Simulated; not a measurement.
Ionisation ladder of radium, from Ra XXIII to Ra XLIV. Each ion is in the ground configuration listed by NIST, and IE = E(next ion) - E(this ion). Method: Dirac Kohn-Sham, exchange-only PBE, spin-unpolarised, spherical densities, finite nucleus; open shells fill j = l - 1/2 first; Fermi nuclear charge, rms radius 5.7211 fm; computed with a radial shooting solver on a logarithmic mesh with Libxc functionals.

species              configuration  E (hartree)  IE, Delta-SCF (eV)  -e(HOMO) (eV)   HOMO  <r> HOMO (bohr)  IE, NIST (eV)    kind  error (eV)
Ra XXIII    [Kr] 4d10 4f14 5s2 5p4  -24851.9096              609.41         594.54  5p3/2            0.764            630  theory       -20.6
Ra XXIV     [Kr] 4d10 4f14 5s2 5p3  -24829.5142              639.33         624.32  5p3/2            0.758            660  theory       -20.7
Ra XXV      [Kr] 4d10 4f14 5s2 5p2  -24806.0193              722.42         706.13  5p1/2            0.698            740  theory       -17.6
Ra XXVI     [Kr] 4d10 4f14 5s2 5p1  -24779.4707              755.21         738.76  5p1/2            0.693            770  theory       -14.8
Ra XXVII        [Kr] 4d10 4f14 5s2  -24751.7173              847.37         830.36  5s1/2            0.671            860  theory       -12.6
Ra XXVIII       [Kr] 4d10 4f14 5s1  -24720.5770              881.61         864.44  5s1/2            0.666            900  theory       -18.4
Ra XXIX             [Kr] 4d10 4f14  -24688.1783              1020.5         992.07  4f7/2            0.372            970  theory       +50.5
Ra XXX              [Kr] 4d10 4f13  -24650.6738              1078.3         1049.2  4f7/2            0.367           1040  theory       +38.3
Ra XXXI             [Kr] 4d10 4f12  -24611.0481              1137.1         1107.5  4f7/2            0.362           1110  theory       +27.1
Ra XXXII            [Kr] 4d10 4f11  -24569.2596              1197.1         1166.9  4f7/2            0.358           1180  theory       +17.1
Ra XXXIII           [Kr] 4d10 4f10  -24525.2672              1258.2         1227.4  4f7/2            0.354           1250  theory        +8.2
Ra XXXIV             [Kr] 4d10 4f9  -24479.0304              1320.3         1289.1  4f7/2            0.350           1320  theory        +0.3
Ra XXXV              [Kr] 4d10 4f8  -24430.5090              1383.6         1351.8  4f7/2            0.346           1390  theory        -6.4
Ra XXXVI             [Kr] 4d10 4f7  -24379.6635              1447.9         1415.6  4f7/2            0.342           1460  theory       -12.1
Ra XXXVII            [Kr] 4d10 4f6  -24326.4546              1524.7         1491.5  4f5/2            0.335           1530  theory        -5.3
Ra XXXVIII           [Kr] 4d10 4f5  -24270.4248              1591.7         1558.0  4f5/2            0.331           1610  theory       -18.3
Ra XXXIX             [Kr] 4d10 4f4  -24211.9327              1659.7         1625.5  4f5/2            0.328           1680  theory       -20.3
Ra XL                [Kr] 4d10 4f3  -24150.9399              1728.8         1694.1  4f5/2            0.324           1750  theory       -21.2
Ra XLI               [Kr] 4d10 4f2  -24087.4080              1798.9         1763.7  4f5/2            0.321           1820  theory       -21.1
Ra XLII              [Kr] 4d10 4f1  -24021.2994              1870.0         1834.3  4f5/2            0.318           1880  theory       -10.0
Ra XLIII                 [Kr] 4d10  -23952.5765              2206.8         2173.6  4d5/2            0.343           2208  theory        -1.2
Ra XLIV                   [Kr] 4d9  -23871.4797              2273.4         2240.0  4d5/2            0.341           2271  theory        +2.4

Reference values: NIST Atomic Spectra Database (exp. = measured, semi-emp. = semi-empirical, theory = theoretical value adopted there). The ionisation energy per charge of the ion left behind rises most, in proportion, at Ra XLIII ([Kr] 4d10), from 44.525 to 51.320 eV. Spin polarisation and multiplet splitting are left out, so open shells lie too high by an amount that depends on their filling.

Beside tabulated values, note that spin-unpolarised runs miss the spin-polarisation part of the exchange energy of open shells.

Cost: 23 timed runs behind this took 0.09 to 0.12 s of wall time each (median 0.1 s), on one thread (processor not recorded).
